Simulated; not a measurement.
Fr50+, configuration [Kr] 4d1. Method: scalar-relativistic Kohn-Sham, LDA (Slater exchange, Perdew-Wang correlation), spin-polarised, spherical densities, finite nucleus; open shells are filled with parallel spins first (spin-orbit coupling, left out, can overturn this in heavy ions); Fermi nuclear charge, rms radius 5.6951 fm; computed with a radial shooting solver on a logarithmic mesh with Libxc functionals.

Unscreened Slater integrals over Kohn-Sham orbitals (cm^-1). They are taken over the spin-up orbitals. Empty in this configuration: 5s.

integral     value
F0(4d,4d)   600820
F2(4d,4d)   305160
F4(4d,4d)   208310
F0(4d,4p)   596550
F2(4d,4p)   304080
G1(4d,4p)   375480
G3(4d,4p)   241580
F0(4d,4s)   607980
G2(4d,4s)   301720
F0(4d,3d)   766860
F2(4d,3d)   233000
F4(4d,3d)   118340
G0(4d,3d)    73440
G2(4d,3d)    95003
G4(4d,3d)    75324
F0(4d,5s)   428740
G2(4d,5s)    49281
F0(4p,4p)   594330
F2(4p,4p)   308170
F0(4p,4s)   605220
G1(4p,4s)   406200
F0(4p,3d)   752110
F2(4p,3d)   219460
G1(4p,3d)    70869
G3(4p,3d)    72080
F0(4p,5s)   427700
G1(4p,5s)    45116
F0(4s,4s)   617300
F0(4s,3d)   772170
G2(4s,3d)    75006
F0(4s,5s)   431420
G0(4s,5s)    33531
F0(3d,3d)  1366600
F2(3d,3d)   700260
F4(3d,3d)   451480
F0(3d,5s)   490130
G2(3d,5s)    25964
F0(5s,5s)   362830

Derived for the open shells (J is the average intra-shell exchange parameter used in DFT+U). 4d: Racah B = F2/49 - 5 F4/441 = 3866 cm^-1, C = 35 F4/441 = 16530 cm^-1, C/B = 4.28, F4/F2 = 0.683, J = (F2 + F4)/14 = 36680 cm^-1.

Cost: the run behind this took 0.16 s of wall time on one thread (processor not recorded).
